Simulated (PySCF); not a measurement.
**Basis and Hamiltonian dependence of the excitation energy of Po²⁺**

Po²⁺ [Xe] 4f14 5d10 6s2 6p2 (3P) → Po²⁺ [Xe] 4f14 5d10 6s1 6p3 (5S). All values are computed (PySCF 2.14, energy differences of UHF-based or UKS calculations, no spin-orbit coupling). Values in eV.

```csv
basis,Hamiltonian,functions,UHF,LDA,PBE0,MP2 (valence),CCSD(T) (valence),CCSD(T) (valence and next inner shell)
aug-cc-pVTZ-PP with ECP60MDF,ECP,55,7.900,10.839,10.004,8.566,8.740,n/a
"aug-cc-pVTZ-PP with one added diffuse shell each of d, f type with ECP60MDF",ECP,67,7.900,10.839,10.004,8.568,8.741,n/a
x2c-TZVPPall,spin-free X2C,83,7.888,10.786,9.963,8.550,8.722,9.432
def2-QZVPPD with the def2 core potential (60 electrons),ECP,91,7.901,10.852,10.012,8.662,8.815,n/a
ANO-RCC-VTZP,spin-free X2C,93,7.971,10.831,10.048,8.659,8.816,9.575
"x2c-TZVPPall with one added diffuse shell each of s, p, d, f type",spin-free X2C,99,7.885,10.784,9.963,8.554,8.725,9.440
aug-cc-pVQZ-DK3,spin-free X2C,118,7.869,n/a,n/a,8.617,8.770,n/a
"aug-cc-pwCVTZ-DK3 with one added diffuse shell each of s, d, f type",spin-free X2C,138,7.883,10.783,9.975,8.619,n/a,n/a
x2c-QZVPPall,spin-free X2C,142,7.877,10.785,9.974,8.632,n/a,n/a
```

Frozen in the all-electron rows: valence: [Xe] 4f14 5d10; valence and next inner shell: [Kr] 4d10 4f14; with a core potential, the same shells as far as they lie outside it.

Spin-orbit coupling is strong in these open shells (close to jj coupling), so the scalar numbers refer to model states.
